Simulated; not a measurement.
The numbers below are computed, except where a source is named.
Valence configurations of Np III (all share [Rn]). Code: a radial shooting solver on a logarithmic mesh with Libxc functionals. Model: scalar-relativistic Kohn-Sham, LDA (Slater exchange, Perdew-Wang correlation), spin-unpolarised, spherical densities, finite nucleus; Fermi nuclear charge, rms radius 5.7436 fm. Energies are relative to 5f5; eigenvalues in eV.

| valence | E (eV) | e(5f) | e(6d) | e(7p) | e(7s) |
|---|---|---|---|---|---|
| 5f5 | 0.000 | -14.560 | - | - | - |
| 5f4 6d1 | 2.250 | -17.756 | -14.550 | - | - |
| 5f2 6d1 7s2 | 14.378 | -28.531 | -19.322 | - | -18.469 |
| 5f4 7p1 | 6.774 | -20.620 | - | -11.772 | - |
| 5f2 7p3 | 34.817 | -34.147 | - | -14.704 | - |
| 5f3 7p2 | 18.135 | -27.189 | - | -13.318 | - |
| 5f1 6d1 7p3 | 47.011 | -38.278 | -24.745 | -15.048 | - |
| 5f3 6d2 | 6.623 | -21.262 | -15.779 | - | - |
| 5f3 6d1 7s1 | 6.374 | -22.911 | -16.903 | - | -17.005 |
| 6d1 7s1 7p3 | 65.806 | - | -27.322 | -15.828 | -23.326 |

NIST lists [Rn] 5f5 as the ground configuration; this level of theory agrees among the configurations tried. The energies are those of spherical spin-averaged densities, not of single terms.

Cost: 10 timed runs behind this took 0.13 to 0.15 s of wall time each (median 0.14 s), on one thread (processor not recorded).
